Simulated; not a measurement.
Sg IV, 103 electrons, occupied as [Rn] 5f14 6d3.

Method: scalar-relativistic Kohn-Sham, BLYP, spin-polarised, spherical densities, point nucleus; open shells are filled with parallel spins first (spin-orbit coupling, left out, can overturn this in heavy ions); computed with a radial shooting solver on a logarithmic mesh with Libxc functionals.

Energy parts (eV):
total: -1102985.80
kinetic: 1412574.63
electron-nucleus: -2895307.25
Hartree: 396509.71
exchange-correlation: -16762.88

Orbitals (lengths in bohr, moments of r in powers of bohr):
orbital,occ.,eigenvalue (eV),<r^2>,<r^4>
1s up,1,-166575.5,0.0001685,8.656e-08
1s down,1,-166575.5,0.0001685,8.656e-08
2s up,1,-33042.50,0.002473,0.00001096
2s down,1,-33042.42,0.002473,0.00001096
2p up,3,-25628.58,0.002455,0.00001216
2p down,3,-25628.51,0.002455,0.00001216
3s up,1,-8727.274,0.01599,0.0003880
3s down,1,-8727.253,0.01599,0.0003880
3p up,3,-6734.978,0.01854,0.0005381
3p down,3,-6734.956,0.01854,0.0005381
3d up,5,-5406.972,0.01569,0.0004271
3d down,5,-5406.924,0.01569,0.0004271
4s up,1,-2427.570,0.07190,0.007363
4s down,1,-2427.511,0.07190,0.007363
4p up,3,-1782.714,0.08875,0.01139
4p down,3,-1782.661,0.08875,0.01139
4d up,5,-1276.698,0.09572,0.01388
4d down,5,-1276.635,0.09571,0.01388
4f up,7,-785.3195,0.08822,0.01324
4f down,7,-785.2603,0.08821,0.01323
5s up,1,-610.0356,0.2845,0.1125
5s down,1,-609.8897,0.2846,0.1126
5p up,3,-399.6394,0.3767,0.2006
5p down,3,-399.5148,0.3767,0.2006
5d up,5,-220.8732,0.4966,0.3664
5d down,5,-220.7515,0.4962,0.3653
5f up,7,-57.4551,0.8834,1.442
5f down,7,-57.0909,0.8704,1.388
6s up,1,-119.2696,1.296,2.390
6s down,1,-118.5598,1.285,2.344
6p up,3,-68.3305,2.081,6.362
6p down,3,-66.9563,2.056,6.232
6d up,3,-29.8131,4.449,31.27
6d down,0,-28.0590,4.580,33.78
7s up,0,-30.6521,7.096,70.99
7s down,0,-29.2686,7.370,76.87
7p up,0,-20.4673,11.88,199.3

The highest occupied level is 6d up at -29.813 eV. The configuration is held as typed, so some empty levels lie below it. The density falls to 0.001 e/bohr^3 at r = 3.63 bohr.

Run time: the calculation behind this took 0.46 s of wall time on one thread (processor not recorded).
